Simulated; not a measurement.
Reaction (atomization): `CO[SiH](Cl)C#N` → 2 C• + Cl• + 4 H• + N• + O• + Si•

Program: an electronic-structure code. Geometries: PBE0-D4/def2-TZVP. ΔE: electronic, gas phase. CCSD(T)/CBS adds triple-zeta CCSD(T) − MP2 to the extrapolated MP2 energy (def2 sets, frozen cores). This one scheme is used for every species, atoms too. Functionals use def2-TZVPP. B3LYP here is the variant with VWN-RPA as its local correlation; programs differ in this. HSE06 is defined as in plane-wave codes. Open shells (•) are unrestricted, without spin–orbit coupling. Spin–orbit coupling would lower the free atoms: a little for C, Cl, O, Si. One conformer a species, not always the lowest.

`CO[SiH](Cl)C#N`:

```xyz
10

C    -0.136    0.036   -1.578
O    -0.670    0.674   -0.430
Si   -0.502    0.185    1.097
Cl   -1.306   -1.657    1.427
C     1.302    0.013    1.476
N     2.432   -0.075    1.682
H    -0.346    0.673   -2.437
H    -0.606   -0.938   -1.732
H     0.946   -0.094   -1.487
H    -1.114    1.183    1.981
```

| level | ΔE (eV) | difference from CCSD(T)/CBS |
| --- | --- | --- |
| LDA (SPW92) | 48.37 | 6.22 |
| PBE-D4 | 43.18 | 1.03 |
| revPBE-D4 | 42.00 | -0.15 |
| BLYP-D4 | 42.26 | 0.11 |
| r2SCAN-D4 | 42.10 | -0.05 |
| B97M-V | 42.18 | 0.03 |
| PBE0-D4 | 42.07 | -0.08 |
| B3LYP-D4 | 42.03 | -0.12 |
| r2SCANh-D4 | 41.71 | -0.44 |
| r2SCAN0-D4 | 41.14 | -1.01 |
| HSE06-D4 | 42.10 | -0.05 |
| BHLYP-D4 | 40.46 | -1.69 |
| CAM-B3LYP-D4 | 42.20 | 0.05 |
| ωB97X-V | 42.27 | 0.12 |
| ωB97M-V | 42.32 | 0.17 |
| B2PLYP | 41.74 | -0.41 |
| PBE-QIDH | 41.76 | -0.39 |
| PBE | 42.92 | 0.77 |
| revPBE | 41.27 | -0.88 |
| BLYP | 41.70 | -0.45 |
| r2SCAN | 42.03 | -0.12 |
| PBE0 | 41.85 | -0.30 |
| B3LYP | 41.62 | -0.53 |
| r2SCAN0 | 41.06 | -1.09 |
| HSE06 | 41.90 | -0.25 |
| BHLYP | 40.14 | -2.01 |
| CAM-B3LYP | 41.97 | -0.18 |
| MP2/def2-SVP | 40.38 | -1.77 |
| CCSD/def2-SVP | 38.76 | -3.39 |
| CCSD(T)/def2-SVP | 39.34 | -2.81 |
| HF/def2-TZVPP | 29.64 | -12.51 |
| SCS-MP2/def2-TZVPP | 41.83 | -0.32 |
| CCSD/def2-TZVPP | 40.04 | -2.11 |
| CCSD(T)/def2-TZVPP | 40.87 | -1.28 |
| HF/def2-QZVPP | 29.73 | -12.42 |
| MP2/def2-QZVPP | 42.93 | 0.78 |
| SCS-MP2/def2-QZVPP | 42.69 | 0.54 |
| HF/CBS(def2) | 29.74 | -12.41 |
| MP2/CBS(def2) | 43.44 | 1.29 |
| CCSD/CBS(def2) | 41.32 | -0.83 |
| CCSD(T)/CBS | 42.15 | 0 |

Largest T1 diagnostic among the species: 0.012.

Leaving LDA and LC-ωPBE aside and taking each functional with its dispersion term where it has one, the values spread over 2.71 eV, from BHLYP-D4 to PBE-D4. LDA lies +5.45 eV from PBE without D4, its usual overbinding. The D4 term adds +0.41 eV with B3LYP and +0.22 eV with PBE0; it sums over pairs of atoms, weighted by their polarisabilities, and B3LYP, whose exchange is more repulsive, gets the larger term. In def2-TZVPP, CCSD(T) changes the Hartree–Fock value by +11.22 eV (the triples alone add +0.83 eV) and MP2 changes it by +12.52 eV; breaking electron pairs costs correlation energy, which Hartree–Fock lacks.

For atomizations the MP2-based limit and the directly extrapolated one differ by several kJ/mol either way, and by 10 to 25 for some Ge, Se and Sn compounds, so smaller differences from it don't rank the levels.

Wall times of runs on species here (10 atoms): revPBE-D4/def2-TZVPP single point, 2.4 s; PBE0-D4/def2-TZVPP single point, 3.9 s; r2SCAN-D4/def2-TZVPP single point, 5.5 s; CCSD(T)/def2-SVP single point, 7.5 s; wB97M-V/def2-TZVPP single point, 14 s; CCSD(T)/def2-TZVPP single point, 3.8 min. They ran on 4 threads of Arm Neoverse V1. The hosts were shared with other jobs. The program was a development build.
